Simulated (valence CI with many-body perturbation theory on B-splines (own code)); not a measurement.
Level structure of Bh57+

Method: valence CI with perturbative core correlation (CI+MBPT): four valence electrons over a frozen Dirac-Fock core [Kr] 4d10, radial functions for each j: 7 s, 7 p, 7 d, 7 f, 4 g, 2 h, with the one-electron correlation potential Σ1 (screened to all orders), the two-electron term Σ2, the three-electron term Σ3, Breit, model QED; selected single and double excitations, second order for the rest, scaled by the run's own slope (own B-spline code, finite nucleus).

The last digits are not significant, and no measured levels were compared; by estimate large intervals hold to a few tenths of a per cent, small ones and those within an open d or f shell to about a per cent. The list stops below the first excitations out of the core. The start configuration was taken from a lighter ion of the sequence.

Levels 46 to 90 of 107, with energies above the lowest level, (4f5/2^4) J=4. "Leading %" is the weight of the configuration and term that name the level; weights of strongly mixed levels are sums over their largest components and can fall short. In the jj column 3d3/2^4 stands for four electrons in 3d with j = 3/2. Lifetimes count E1, E2, E3, M1 and M2 decay at the calculated energies, and are blank where another channel may lead or the interval is too uncertain; long ones can be off by a factor of two.

```tsv
No.	Configuration	Term	J	E (cm⁻¹)	Leading %	Second component	Lifetime	Leading jj
46	4f⁴	⁵D	2	668540	52	17 % 4f⁴ ¹D	1.80 μs	4f5/2^2 4f7/2^2 (95 %)
47	4f⁴	³H	5	670200	33	18 % 4f⁴ ³G		4f5/2^2 4f7/2^2 (91 %)
48	4f⁴	³G	4	673810	52	24 % 4f⁴ ³H	4.34 μs	4f5/2^2 4f7/2^2 (97 %)
49	4f⁴	³F	3	675290	44	30 % 4f⁴ ³G		4f5/2^2 4f7/2^2 (94 %)
50	4f⁴	³G	3	678660	29	24 % 4f⁴ ⁵D		4f5/2^2 4f7/2^2 (95 %)
51	4f⁴	¹L	8	682260	53	44 % 4f⁴ ³K	15.1 μs	4f5/2^2 4f7/2^2 (99 %)
52	4f⁴	⁵D	0	692680	58	28 % 4f⁴ ¹S	1.12 μs	4f5/2^2 4f7/2^2 (96 %)
53	4f⁴	³K	7	695570	55	42 % 4f⁴ ³I		4f5/2^2 4f7/2^2 (99 %)
54	4f⁴	³H	5	721570	42	21 % 4f⁴ ³I		4f5/2^2 4f7/2^2 (93 %)
55	4f⁴	³G	3	726450	38	25 % 4f⁴ ³D	2.47 μs	4f5/2^2 4f7/2^2 (95 %)
56	4f⁴	¹I	6	726660	48	30 % 4f⁴ ³I	15.6 μs	4f5/2^2 4f7/2^2 (96 %)
57	4f⁴	³G	4	735530	31	26 % 4f⁴ ³F	4.76 μs	4f5/2^2 4f7/2^2 (95 %)
58	4f⁴	³P	2	739370	34	27 % 4f⁴ ³F		4f5/2^2 4f7/2^2 (93 %)
59	4f⁴	³P	1	754090	46	39 % 4f⁴ ³D	2.17 μs	4f5/2^2 4f7/2^2 (94 %)
60	4f⁴	³H	4	787820	40	21 % 4f⁴ ¹G	2.17 μs	4f5/2^2 4f7/2^2 (86 %)
61	4f⁴	³K	7	792870	46	42 % 4f⁴ ⁵I	940 ns	4f5/2 4f7/2^3 (97 %)
62	4f⁴	³F	2	802510	51	29 % 4f⁴ ³P	1.61 μs	4f5/2^2 4f7/2^2 (86 %)
63	4f⁴	⁵I	8	810980	47	24 % 4f⁴ ¹L	1.33 μs	4f5/2 4f7/2^3 (95 %)
64	4f⁴	³H	6	816040	64	13 % 4f⁴ ¹I		4f5/2^2 4f7/2^2 (83 %)
65	4f⁴	³G	4	845540	27	26 % 4f⁴ ³F	2.41 μs	4f5/2^2 4f7/2^2 (57 %)
66	4f⁴	³L	9	853750	73	27 % 4f⁴ ³M	2.24 μs	4f5/2 4f7/2^3 (100 %)
67	4f⁴	⁵F	5	857180	25	23 % 4f⁴ ³I	1.01 μs	4f5/2 4f7/2^3 (96 %)
68	4f⁴	³D	1	860580	56	27 % 4f⁴ ³P	1.09 μs	4f5/2 4f7/2^3 (99 %)
69	4f⁴	³H	4	862380	27	20 % 4f⁴ ³G	1.43 μs	4f5/2 4f7/2^3 (64 %)
70	4f⁴	³F	3	863110	39	36 % 4f⁴ ³D	1.27 μs	4f5/2 4f7/2^3 (98 %)
71	4f⁴	³F	2	866870	35	35 % 4f⁴ ³P	1.30 μs	4f5/2 4f7/2^3 (90 %)
72	4f⁴	³H	6	869710	64	13 % 4f⁴ ¹I	1.82 μs	4f5/2 4f7/2^3 (82 %)
73	4f⁴	³I	7	888050	51	35 % 4f⁴ ¹K	2.13 μs	4f5/2 4f7/2^3 (99 %)
74	4f⁴	³M	10	892830	58	42 % 4f⁴ ¹N	2.33 μs	4f5/2 4f7/2^3 (98 %)
75	4f⁴	¹G	4	903650	44	22 % 4f⁴ ³F	1.50 μs	4f5/2 4f7/2^3 (95 %)
76	4f⁴	³H	5	911860	32	24 % 4f⁴ ³G	1.10 μs	4f5/2 4f7/2^3 (93 %)
77	4f⁴	³G	3	914030	38	38 % 4f⁴ ³F	914 ns	4f5/2 4f7/2^3 (95 %)
78	4f⁴	¹D	2	915810	44	30 % 4f⁴ ³D	2.61 μs	4f5/2 4f7/2^3 (69 %)
79	4f⁴	³H	6	918590	27	25 % 4f⁴ ¹I	1.58 μs	4f5/2 4f7/2^3 (97 %)
80	4f⁴	³G	5	924000	50	30 % 4f⁴ ³H	1.68 μs	4f5/2 4f7/2^3 (94 %)
81	4f⁴	¹I	6	926010	37	28 % 4f⁴ ³H	1.85 μs	4f5/2 4f7/2^3 (93 %)
82	4f⁴	¹G	4	933910	30	29 % 4f⁴ ³H	1.41 μs	4f5/2 4f7/2^3 (93 %)
83	4f⁴	³F	3	942380	40	27 % 4f⁴ ⁵D	1.17 μs	4f5/2 4f7/2^3 (97 %)
84	4f⁴	¹D	2	947890	48	22 % 4f⁴ ³P		4f5/2^2 4f7/2^2 (52 %)
85	4f⁴	³K	8	951620	50	44 % 4f⁴ ¹L	2.24 μs	4f5/2 4f7/2^3 (98 %)
86	4f⁴	³I	7	968820	56	30 % 4f⁴ ³K	2.12 μs	4f5/2 4f7/2^3 (99 %)
87	4f⁴	³H	4	987440	49	33 % 4f⁴ ³F	1.47 μs	4f5/2 4f7/2^3 (84 %)
88	4f⁴	³P	0	991100	69	31 % 4f⁴ ¹S		4f5/2^2 4f7/2^2 (61 %)
89	4f⁴	³F	2	1001100	48	34 % 4f⁴ ³P	1.19 μs	4f5/2 4f7/2^3 (93 %)
90	4f⁴	³D	1	1002100	46	33 % 4f⁴ ³P	894 ns	4f5/2 4f7/2^3 (95 %)
```

Where two levels of one J and parity lie close, their mixing, g and order are uncertain.

The run behind this took 2.2 min of wall time on one thread of Intel Xeon at 2.3 GHz. The host was shared with other jobs, which can slow a run.
